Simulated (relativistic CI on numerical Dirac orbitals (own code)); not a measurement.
## What each ingredient does to the levels of Hs XLIX

Base calculation: Dirac-Coulomb-Breit CI, separate exchange-only KLI orbitals for each configuration, model QED (radiative potential, 1s self-energy scaled to tabulated hydrogen-like ionisation energies), unscaled Slater integrals.

CI space (outside the closed core [Kr]): 4d10 4f14, 4d10 4f13 5s, 4d10 4f12 5s2, 4d10 4f13 5p, 4d10 4f12 5s 5p, 4d9 4f14 5s, 4d10 4f13 5d, 4d9 4f13 5s2, 4d10 4f12 5p2, 4d10 4f12 5s 5d, 4d10 4f13 5f, 4d9 4f13 5s 5p, 4d10 4f12 5p 5d, 4d9 4f14 5p, 4d10 4f13 6s, 4d10 4f13 5g. Levels of other configurations are missing.

Variants: (1) P86 correlation estimate; (2) QED terms removed; (3) only the first 3 configurations. Shifts of the energy above 4d10 4f14 1S_0, in eV, for the lowest level and the first level of each name with at least 55 % of one term (blank where a level changes its place among those of its configuration and J or its character, or is not in the variant):

| Level | Base | Δ(1) | Δ(2) | Δ(3) |
| --- | --- | --- | --- | --- |
| 4d10 4f14 1S_0 | 0.000 | 0.000 | 0.000 | 0.000 |
| 4d10 4f13 5s 3F°_4 | 360.768 | +1.540 | -2.254 | +0.152 |
| 4d10 4f13 5s 3F°_2 | 391.440 | +1.540 | -2.354 | +0.221 |
| 4d10 4f13 5p 3D_3 | 465.648 | +1.827 | -0.640 |  |
| 4d10 4f13 5p 3G_3 | 496.521 | +1.827 | -0.739 |  |
| 4d10 4f13 5p 3G_5 | 687.484 | +1.827 | -0.607 |  |
| 4d10 4f13 5p 3F_4 | 691.747 | +1.827 | -0.607 |  |
| 4d10 4f13 5p 3D_1 | 715.900 | +1.826 | -0.711 |  |
| 4d10 4f12 5s2 3H_6 | 733.140 | +2.890 | -4.566 | +1.580 |
| 4d10 4f12 5s2 3F_4 | 735.275 | +2.890 | -4.565 | +1.593 |
| 4d10 4f12 5s2 3P_0 | 756.171 | +2.890 | -4.568 | +1.761 |
| 4d10 4f12 5s2 3H_5 | 762.921 | +2.890 | -4.666 | +1.570 |
| 4d10 4f12 5s2 3F_3 | 766.298 | +2.890 | -4.666 | +1.608 |
| 4d10 4f12 5s2 3P_2 | 773.248 | +2.890 | -4.666 | +1.687 |

At this charge energies of transitions that change n are usually good to better than 1 %, and those within a shell (Δn = 0) to a few per cent.

Ionisation energy from the two ground configurations alone: base 2635.64 eV; P86 correlation estimate 2638.04 eV.

LS names give the leading component of a level, which can be under half, so a name can repeat, a term be missing and a line seem to break the LS rules.

Timing: 4 timed runs behind this took 0.26 to 2.6 s of wall time each, on one thread (processor not recorded).
